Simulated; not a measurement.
Compare A (`C[S][Mg][OH]`) with its isomer B (`C[O][Mg][SH]`).

Isolated molecules relaxed with PBE0-D4/def2-TZVP; ΔE leaves out vibrations. CBS: MP2 limit from def2 TZ/QZ plus the TZ coupled-cluster correction, frozen cores. Functionals use def2-TZVPP. B3LYP here is the variant with VWN-RPA as its local correlation; programs differ in this. For Mg outer-core shells are correlated without core-valence functions, which leaves a few kJ/mol of doubt a bond. Each species was taken in one conformer, which may not be the lowest.

(1) Which isomer does CCSD(T)/CBS put lower? Give the gap. (An estimate is asked.)

(2) Give E(B) − E(A) in kJ/mol with B3LYP-D4, LDA (SPW92), ωB97M-V, BLYP-D4, PBE0-D4, PBE-D4, B3LYP. (An estimate is asked.)

Largest T1 diagnostic: 0.011.

## Answers

(1) The program gave: A, by 26.0 kJ/mol.

(2) Computed: B3LYP-D4 20.7, LDA (SPW92) 19.5, ωB97M-V 23.4, BLYP-D4 21.8, PBE0-D4 23.9, PBE-D4 24.8, B3LYP 18.1. None reverses the order clearly.

At CCSD(T), def2-SVP lies −25.9 kJ/mol from the extrapolated value and def2-TZVPP −4.2 kJ/mol. In def2-TZVPP, CCSD(T) changes the Hartree–Fock value by +11.1 kJ/mol (the triples alone add +1.9 kJ/mol) and MP2 changes it by +18.3 kJ/mol.

Wall-clock times of runs on species here (8 atoms): BLYP-D4/def2-TZVPP single point (2 runs), 1.1 to 2.2 s each; CCSD(T)/def2-SVP single point (2 runs), 2.1 to 3.9 s each; wB97M-V/def2-TZVPP single point (2 runs), 5.5 to 13 s each; PBE0-D4/def2-TZVP vibrational analysis (2 runs), 52 to 98 s each. They ran on 2 threads (processor not recorded). The program was a development build.
